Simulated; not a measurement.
Reaction (ligand exchange at a Zn–O bond): `[CH3][Zn][O][AlH][NH2]` + `C[Si](C)(C)O` → `[CH3][Zn][O][Si](C)(C)C` + `[NH2][AlH][OH]`

Calculated with an electronic-structure code (gas phase, PBE0-D4/def2-TZVP geometries, no zero-point term in ΔE). CBS: MP2 limit from def2 TZ/QZ plus the TZ coupled-cluster correction, frozen cores. This one scheme is used for every species. Functionals use def2-TZVPP. B3LYP here is the variant with VWN-RPA as its local correlation; programs differ in this. HSE06 is defined as in plane-wave codes. Scalar relativity is left out up to krypton. Each species was taken in one conformer, which may not be the lowest.

```tsv
level	ΔE (kcal/mol)	difference from CCSD(T)/CBS
LDA (SPW92)	0.2	1.1
PBE-D4	-0.4	0.5
revPBE-D4	-0.9	0.0
BLYP-D4	-0.8	0.1
r2SCAN-D4	-0.5	0.4
B97M-V	-0.2	0.7
PBE0-D4	-0.7	0.2
B3LYP-D4	-0.9	0.0
r2SCANh-D4	-0.5	0.4
r2SCAN0-D4	-0.6	0.3
HSE06-D4	-0.7	0.2
BHLYP-D4	-1.1	-0.2
CAM-B3LYP-D4	-0.6	0.3
ωB97X-V	-0.5	0.4
B2PLYP	-0.2	0.7
PBE-QIDH	-0.4	0.5
PBE	0.2	1.1
revPBE	0.3	1.2
BLYP	0.3	1.2
r2SCAN	-0.2	0.7
PBE0	-0.1	0.8
B3LYP	0.1	1.0
BHLYP	-0.3	0.6
CAM-B3LYP	0.0	0.9
LC-ωPBE	0.0	0.9
HF/def2-SVP	-0.4	0.5
MP2/def2-SVP	-0.5	0.4
CCSD/def2-SVP	-0.7	0.2
CCSD(T)/def2-SVP	-0.7	0.2
HF/def2-TZVPP	-0.7	0.2
MP2/def2-TZVPP	-0.6	0.3
SCS-MP2/def2-TZVPP	-0.5	0.4
CCSD/def2-TZVPP	-0.8	0.1
CCSD(T)/def2-TZVPP	-0.8	0.1
HF/def2-QZVPP	-0.6	0.3
MP2/def2-QZVPP	-0.6	0.3
SCS-MP2/def2-QZVPP	-0.5	0.4
HF/CBS(def2)	-0.6	0.3
MP2/CBS(def2)	-0.6	0.3
CCSD/CBS(def2)	-0.8	0.1
CCSD(T)/CBS	-0.9	0
```

Largest T1 diagnostic among the species: 0.015.

The D4 term adds −1.0 kcal/mol with B3LYP and −0.6 kcal/mol with PBE0; it sums over pairs of atoms, weighted by their polarisabilities, and B3LYP, whose exchange is more repulsive, gets the larger term. Leaving LDA and LC-ωPBE aside and taking each functional with its dispersion term where it has one, the values spread over 1.0 kcal/mol, from BHLYP-D4 to B2PLYP.

CCSD(T)/CBS has its own doubt, a few kJ/mol, so smaller differences from it don't rank the levels.

Wall times of runs on species here (7 to 19 atoms): PBE0-D4/def2-TZVPP single point (4 runs), 2.1 to 9 s each on 2 to 4 threads, plus one NVIDIA H100 GPU for one of the runs; LC-wPBE/def2-TZVPP single point (4 runs), 2.2 to 12 s each on 2 to 4 threads, plus one NVIDIA H100 GPU for one of the runs; MP2/def2-QZVPP single point, 6.5 s on one NVIDIA H100 GPU, with 2 threads; PBE0-D4/def2-TZVP vibrational analysis (3 runs), 62 s to 2.6 min each on 2 to 4 threads, plus one NVIDIA H100 GPU for one of the runs. The processor was AMD EPYC 7B13 (where recorded). Some hosts and some GPUs were shared, and the program was a development build.
